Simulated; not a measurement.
Values are calculated unless marked as measured or tabulated.
Ra+, 87 electrons, occupied as [Rn] 7s1 (the NIST ground configuration). Code: a radial shooting solver on a logarithmic mesh with Libxc functionals. Model: non-relativistic Kohn-Sham, PBEsol, spin-polarised, spherical densities, point nucleus; open shells are filled with parallel spins first (spin-orbit coupling, left out, can overturn this in heavy ions); relativity is left out, which matters for an element this heavy.

Unscreened Slater integrals over Kohn-Sham orbitals (hartree). They are taken over the spin-up orbitals. Empty in this configuration: 6d.

F0(7s,7s): 0.19218
F0(7s,6p): 0.23515
G1(7s,6p): 0.018370
F0(7s,6s): 0.23861
G0(7s,6s): 0.010471
F0(7s,5d): 0.25017
G2(7s,5d): 0.0072951
F0(7s,6d): 0.21758
G2(7s,6d): 0.067909
F0(6p,6p): 0.42115
F2(6p,6p): 0.23047
F0(6p,6s): 0.44670
G1(6p,6s): 0.30433
F0(6p,5d): 0.51823
F2(6p,5d): 0.16216
G1(6p,5d): 0.044869
G3(6p,5d): 0.043629
F0(6p,6d): 0.32296
F2(6p,6d): 0.15157
G1(6p,6d): 0.16713
G3(6p,6d): 0.10406
F0(6s,6s): 0.47908
F0(6s,5d): 0.57731
G2(6s,5d): 0.068624
F0(6s,6d): 0.33251
G2(6s,6d): 0.10324
F0(5d,5d): 0.91312
F2(5d,5d): 0.48492
F4(5d,5d): 0.32937
F0(5d,6d): 0.35666
F2(5d,6d): 0.070534
F4(5d,6d): 0.028804
G0(5d,6d): 0.012324
G2(5d,6d): 0.016010
G4(5d,6d): 0.013598
F0(6d,6d): 0.27454
F2(6d,6d): 0.14393
F4(6d,6d): 0.095065

The run behind this took 0.29 s of wall time on one thread (processor not recorded).
